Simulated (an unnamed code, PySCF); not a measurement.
C2H7AlOS2 (SMILES C[S][Al]([OH])[S]C), singlet, geometry from GFN2-xTB (such geometries of metal compounds can be far from the true shape), with bond 3-2 at 1.4 times its length. Base run: CASSCF(6,4)/STO-3G run with PySCF.

Input for PySCF:
```python
from pyscf import gto, scf, mcscf
import numpy

mol = gto.Mole()
mol.atom = '''
    Al    0.24929860    0.50359564    0.33072817
    O     0.49925912    2.06748894    0.75141722
    H     0.83515321    3.25267931    1.23964828
    S    -1.14297098    0.01127232   -1.32112901
    C    -1.69801924    1.67811222   -1.82293539
    H    -2.77649623    1.71876914   -1.70562166
    H    -1.43348934    1.81644122   -2.86668686
    H    -1.22372239    2.43808530   -1.21038401
    S     1.28537424   -1.12263495    1.39235625
    C     0.63593598   -2.59970974    0.51689376
    H     0.13618523   -3.22745756    1.24760639
    H     1.47940222   -3.12977021    0.08635956
    H    -0.06197039   -2.30538925   -0.26561714
'''
mol.basis = 'sto-3g'
mol.verbose = 4
mol.build()

mf = scf.RHF(mol)
mf.kernel()
mc = mcscf.CASSCF(mf, 4, 6)
mc.fix_spin_(ss=0.0)
mc.kernel()
occ = numpy.linalg.eigvalsh(mc.fcisolver.make_rdm1(mc.ci, mc.ncas, mc.nelecas))[::-1]
ss = mc.fcisolver.spin_square(mc.ci, mc.ncas, mc.nelecas)[0]
print('natural occupations', occ.round(4), ' <S^2>', round(ss, 4))
```

Programs used: unnamed code, PySCF; a row that names a program was run with it.

Variants of this job, named by their change:

```
change                                                ΔE vs base (mEh)                      natural occupations  <S^2> of the state
----------------------------------------------------  ----------------  ---------------------------------------  ------------------
base                                                             0.000                      2.00 2.00 1.98 0.02                0.00
code = unnamed                                                  -32.284                                        -                   -
solver = newton                                                  0.000                      2.00 2.00 1.98 0.02                0.00
fix_spin_ = off                                                  0.000                      2.00 2.00 1.98 0.02                0.00
orbitals = fixed (CASCI)                                             ?                      2.00 2.00 2.00 0.00                0.00
active space = 10 electrons, 9 orbitals                              ?                                        ?                0.00
active space = 6 electrons, 6 orbitals                         -51.745            1.99 1.98 1.92 0.08 0.02 0.01                0.00
orbitals = fixed (CASCI); correction = SC-NEVPT2                -221.0                      2.00 2.00 2.00 0.00                0.00
active space = 6 electrons, 8 orbitals                         -39.445  1.98 1.97 1.97 0.03 0.03 0.02 0.00 0.00                0.00
conv_tol = 1e-5                                                  0.296                      2.00 2.00 1.98 0.02                0.00
code = unnamed; correction = SC-NEVPT2, all electrons                 ?                                        -                   -
```

Complete the blanks.


- orbitals = fixed (CASCI), ΔE vs base (mEh): 11.025
- active space = 10 electrons, 9 orbitals, ΔE vs base (mEh): -26.189
- active space = 10 electrons, 9 orbitals, natural occupations: 2.00 1.99 1.99 1.97 1.97 0.04 0.02 0.02 0.00
- code = unnamed; correction = SC-NEVPT2, all electrons, ΔE vs base (mEh): -232.8

The (10,9) and (6,8) runs also ended in higher local minima: both lie above the (6,6) run, whereas with the best orbitals these larger spaces would lie at or below it.

Active orbitals are taken around the Fermi level unless the row says otherwise; CASSCF can end in different local minima, and two programs can end on different orbitals. Here the base run is itself a higher local minimum: the unnamed code finds a lower CASSCF(6,4) solution. State-averaged rows give the lowest state.
